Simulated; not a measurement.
Reactions of `CC(F)OC=N`.

Calculated with an electronic-structure code (gas phase, PBE0-D4/def2-TZVP geometries, no zero-point term in ΔE). CCSD(T)/CBS adds triple-zeta CCSD(T) − MP2 to the extrapolated MP2 energy (def2 sets, frozen cores). This one scheme is used for every species. Functionals use def2-TZVPP. def2 core potentials past Kr. For Se, Te outer-core shells are correlated without core-valence functions, which leaves a few kJ/mol of doubt a bond. Scalar relativity is left out up to krypton. One conformer a species, not always the lowest.

```tsv
reaction	B2PLYP (eV)	MP2/CBS(def2) (eV)	PBE0-D4 (eV)	HF/CBS(def2) (eV)
`CC(F)OC=N` + CH₄ → `CC(C)F` + `N=CO`	-0.12	-0.17	-0.14	-0.10
`CC(F)OC=N` + H₂S → `N=CS` + `CC(O)F`	0.08	0.04	0.07	0.21
`CC(F)OC=N` + H₂Te → `CC(F)[TeH]` + `N=CO`	0.03	-0.11	0.02	0.24
`CC(F)OC=N` + `CBO` → `CBOC` + `N=COCF`	0.97	1.09	1.00	0.92
`CC(F)OC=N` + `O[SiH](S)S` → `CS[SiH](O)S` + `N=COCF`	0.59	0.58	0.57	0.63
`CC(F)OC=N` + `C[SeH]` → `C[Se]C=N` + `CC(O)F`	0.09	0.00	0.09	0.27
```

Question: Give the CCSD(T)/CBS values in the same order. (Best estimate.)

Answer: the program gave: -0.14, 0.09, -0.02, 1.03, 0.60, 0.06 eV.

Largest T1 diagnostic: 0.014, for `N=CO`.

Wall times of runs on species here (3 to 12 atoms): PBE0-D4/def2-TZVPP single point (16 runs), 0.25 to 10 s each; PBE0-D4/def2-TZVP vibrational analysis (13 runs), 1.5 s to 3.9 min each. They ran on 2 to 4 threads of various AMD EPYC, Arm Neoverse and Intel Xeon processors (where recorded). Some hosts were shared with other jobs. The program was a development build.
